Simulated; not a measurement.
`F[SiH2][GeH2][SiH3]` + `OCF` → `FCO[SiH2]F` + `[SiH3][GeH3]`  (cleavage of the Si–Ge bond)

Isolated molecules relaxed with PBE0-D4/def2-TZVP; ΔE leaves out vibrations. CCSD(T)/CBS is the MP2 limit (def2-TZVPP, def2-QZVPP) plus CCSD(T) − MP2 in def2-TZVPP, frozen cores. Functionals use def2-TZVPP. For Ge outer-core shells are correlated without core-valence functions, which leaves a few kJ/mol of doubt a bond. Scalar relativity is left out up to krypton. Each species was taken in one conformer, which may not be the lowest.

CCSD(T)/CBS gives -21.5 kcal/mol.

Problem. Another level gave -23.9 kcal/mol. Which?
A. r2SCAN/def2-TZVPP
B. SCS-MP2/def2-TZVPP
C. MP2/def2-TZVPP
D. PBE/def2-TZVPP

Solution. B. SCS-MP2/def2-TZVPP -23.9, MP2/def2-TZVPP -22.9, PBE -16.9, r2SCAN -21.0 kcal/mol.

Largest T1 diagnostic among the species: 0.012.

From PBE to PBE0 (25 % exact exchange), in def2-TZVPP and without D4, ΔE moves by −1.7 kcal/mol. In def2-TZVPP, CCSD(T) changes the Hartree–Fock value by +5.1 kcal/mol (the triples alone add +0.6 kcal/mol) and MP2 changes it by +4.4 kcal/mol.

CCSD(T)/CBS has its own doubt, a few kJ/mol and more with outer-core shells, so smaller differences from it don't rank the levels.

Wall times of runs on species here (6 to 11 atoms): PBE0-D4/def2-TZVPP single point (4 runs), 0.8 to 2.4 s each; CCSD(T)/def2-TZVPP single point (4 runs), 7.5 s to 1.7 min each. They ran on 2 to 4 threads of Arm Neoverse V1 or Intel Xeon Platinum 8559C (where recorded). Some hosts were shared, so the times are rough. The program was a development build.
